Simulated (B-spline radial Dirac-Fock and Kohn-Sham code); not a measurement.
**Electron momentum distribution of Po³⁴⁺: Compton profiles**

System: Po³⁴⁺, [Kr] 4d10 4f4.

Calculated with a radial finite-basis atomic code, using the impulse approximation on Dirac-Fock densities. pz is in atomic units of momentum; subshell profiles are per electron, for a selection of subshells; open shells are spread over both j values by their weights.

| pz | J total | J 2p3/2 | J 4s1/2 | J 4d5/2 | J 4f7/2 |
| --- | --- | --- | --- | --- | --- |
| 3 | 2.153 | 0.0169 | 0.0587 | 0.0617 | 0.0478 |
| 4 | 1.970 | 0.0169 | 0.0348 | 0.0584 | 0.0473 |
| 5 | 1.747 | 0.0169 | 0.0209 | 0.0518 | 0.0460 |
| 7 | 1.286 | 0.0167 | 0.0144 | 0.0317 | 0.0389 |
| 10 | 0.8014 | 0.0163 | 0.0116 | 0.00904 | 0.0226 |
| 15 | 0.4376 | 0.0148 | 0.00244 | 0.00294 | 0.00588 |
| 20 | 0.2591 | 0.0123 | 0.00146 | 0.00252 | 0.00135 |
| 30 | 0.1036 | 0.00686 | 0.000642 | 0.000714 | 8.55e-05 |
| 40 | 0.04879 | 0.00326 | 0.000117 | 0.000155 | 8.05e-06 |
| 60 | 0.01570 | 0.000674 | 4.51e-05 | 9.83e-06 | < 1e-6 |
| 100 | 0.003460 | 4.45e-05 | 1.94e-05 | < 1e-6 | < 1e-6 |

Q: What is the peak value J(0), and which subshell contributes most to it?

A: J(0) = 2.384. The 4d5/2 subshell gives the largest part, 16 %.

Mean momentum ⟨p⟩ by subshell (a.u.): 1s1/2 94.3, 2s1/2 33.6, 2p1/2 44.0, 2p3/2 37.2, 3s1/2 17.0, 3p1/2 20.2, 3p3/2 18.2, 3d3/2 21.8, 3d5/2 21.2, 4s1/2 9.55, 4p1/2 10.7, 4p3/2 9.99, 4d3/2 11.2, 4d5/2 11.0, 4f5/2 12.2, 4f7/2 12.1.
